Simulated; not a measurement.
C2H6CdO⁺, that is CdMe(OMe) with one electron fewer. Total charge 1; doublet. Geometry PBE0-D4/def2-SVP, that of the neutral singlet; atoms count from 1.

```xyz
10

Cd   -0.538    0.004   -0.368
C    -1.433    1.185   -1.839
H    -0.679    1.530   -2.560
H    -1.913    2.063   -1.384
H    -2.196    0.606   -2.379
O     0.185   -1.208    1.014
C     1.373   -1.065    1.710
H     2.280   -1.103    1.068
H     1.479   -1.890    2.441
H     1.443   -0.123    2.297
```

In the def2 sets Cd takes a core potential; there is no spin–orbit coupling.

Estimate the Mulliken populations from the PBE0/def2-TZVP orbitals of the program.


| atom | charge (e) | spin (α − β) | d electrons |
| --- | --- | --- | --- |
| Cd1 | 0.80 | 0.01 | 9.94 |
| C2 | -0.62 | -0.01 | – |
| H3 | 0.18 | 0.00 | – |
| H4 | 0.18 | 0.00 | – |
| H5 | 0.18 | 0.00 | – |
| O6 | -0.15 | 0.84 | – |
| C7 | -0.24 | -0.02 | – |
| H8 | 0.23 | 0.10 | – |
| H9 | 0.20 | 0.00 | – |
| H10 | 0.23 | 0.09 | – |
Mulliken values depend strongly on the basis.

Where does the spin sit?

Summed by element: Cd 0.01, C -0.03, H 0.19, O 0.84, of 1 unpaired in all. Largest on single atoms: O6 0.84, H8 0.10, H10 0.09.

And the Mayer bond orders between heavy atoms (over 0.3)?

Cd1–C2 0.99 (2.09 Å); Cd1–O6 0.40 (1.98 Å); O6–C7 1.06 (1.38 Å).
